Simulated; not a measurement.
`CO[SiH](N)Cl` + `N[SiH2][O][GeH2][NH2]` → `[NH2][GeH2][O][SiH](N)Cl` + `CO[SiH2]N`  (redistribution)

Computed with an electronic-structure code on PBE0-D4/def2-TZVP structures; ΔE is electronic, products minus reactants. CBS: MP2 limit from def2 TZ/QZ plus the TZ coupled-cluster correction, frozen cores. This one scheme is used for every species. Functionals use def2-TZVPP. For Ge outer-core shells are correlated without core-valence functions, which leaves a few kJ/mol of doubt a bond. Scalar relativity is left out up to krypton. Each species was taken in one conformer, which may not be the lowest.

```csv
level,ΔE (kcal/mol),difference from CCSD(T)/CBS
r2SCAN-D4,-1.7,0.0
PBE0-D4,-1.9,-0.2
ωB97M-V,-1.8,-0.1
PBE0,-1.5,0.2
HF/def2-TZVPP,-1.0,0.7
SCS-MP2/def2-TZVPP,-1.6,0.1
CCSD(T)/def2-TZVPP,-1.6,0.1
SCS-MP2/def2-QZVPP,-1.6,0.1
MP2/CBS(def2),-1.7,0.0
CCSD/CBS(def2),-1.6,0.1
CCSD(T)/CBS,-1.7,0
```

Largest T1 diagnostic among the species: 0.011.

CCSD(T)/CBS has its own doubt, a few kJ/mol and more with outer-core shells, so smaller differences from it don't rank the levels.

Wall time of a run on species here: PBE0-D4/def2-TZVP vibrational analysis, 2.7 min. It ran on 4 threads of Arm Neoverse V1. Shared host; development build.
